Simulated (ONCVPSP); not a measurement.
# Before and after: ONCV potential for einsteinium (Es)

ONCVPSP 4.0.1 input, shortened (lines: element, Z, core and valence counts, functional; n l f; lmax; l rc ep ncon nbas qcut; lloc lpopt rc5 dvloc0; l nproj debl; icmod fcfact rcfact), revPBE, scalar-relativistic:

```
  Es 99.00   13    4  -102130      upf
    1    0    2.00
    2    0    2.00
    2    1    6.00
    3    0    2.00
    3    1    6.00
    3    2   10.00
    4    0    2.00
    4    1    6.00
    4    2   10.00
    4    3   14.00
    5    0    2.00
    5    1    6.00
    5    2   10.00
    5    3   11.00
    6    0    2.00
    6    1    6.00
    7    0    2.00
    3
    0    2.00    0.00    3    8    4.70
    1    2.30    0.00    4    8    6.30
    2    1.75    0.30    3    7    5.80
    3    1.05    0.00    4    7    9.70
    4    5    1.05    0.00
    0    2    2.50
    1    1    0.90
    2    2    2.40
    3    1    0.80
    3    5.00    1.80
```

In the d channel the program set the typed energies aside and used 0.050, 2.450 Ha.

Change: s: qcut 6.9; p: qcut 9.3; d: qcut 8.5; f: qcut 14.3.

Cutoffs: the cutoffs (Ha) at which the residual kinetic energy of the hardest occupied pseudo-wave falls to 1 and 0.1 mHa per electron; they do not see the model core or the augmentation charge, which bear on the density cutoff. Errors are all-electron minus pseudo energies relative to the spin-unpolarised reference configuration.

What does the change do?

The potential gets softer (175 Ha and 200 Ha → 84 Ha and 95 Ha); both files keep a bound ghost (p, s); the errors of the 3 common tests hardly move.

| quantity | base | changed |
| --- | --- | --- |
| cutoff, loose | 175 Ha | 84 Ha |
| cutoff, tight | 200 Ha | 95 Ha |
| loose cutoff by channel | s 8.7 Ha, p 11 Ha, f 175 Ha | s 15 Ha, p 13 Ha, f 84 Ha |
| bound ghosts | s, p | s, p |
| GHOST(+) flags under 300 eV | d at 92.0 eV | d at 89.3 eV |
| tests with a reliable result | 3 of 4 | 3 of 4 |
| error for 5f11 6s2 6p6 7s1, meV [ΔE 6.56 eV] | -7.5 | -7.6 |
| error for 5f11 6s2 6p6 7s0, meV [ΔE 18.89 eV] | -37 | -38 |
| error for 5f10 6s2 6p6 7s0, meV [ΔE 45.17 eV] | -65 | -69 |
| s: phases at 2.03 bohr within 0.05 rad from the reference energy up to (Ha; the scan ends near 5) | 4.6 | to the end of the scan |
| p: phases at 2.33 bohr within 0.05 rad from the reference energy up to (Ha; the scan ends near 5) | 0.8 | 0.9 |
| d: phases at 1.78 bohr within 0.05 rad from the reference energy up to (Ha; the scan ends near 5) | 3.4 | 3.3 |
| f: phases at 1.06 bohr within 0.05 rad from the reference energy up to (Ha; the scan ends near 5) | to the end of the scan | to the end of the scan |
| rms error of d²Exc/dni dnj with the model core, mHa | 4.22 | 4.01 |

 A true bound ghost makes a file unfit for plane-wave use even where its test errors are small: the radial tests pick states by their node count and pass the ghost by.

Two timed runs behind this took 6.7 s of wall time each, on one thread (processor not recorded).
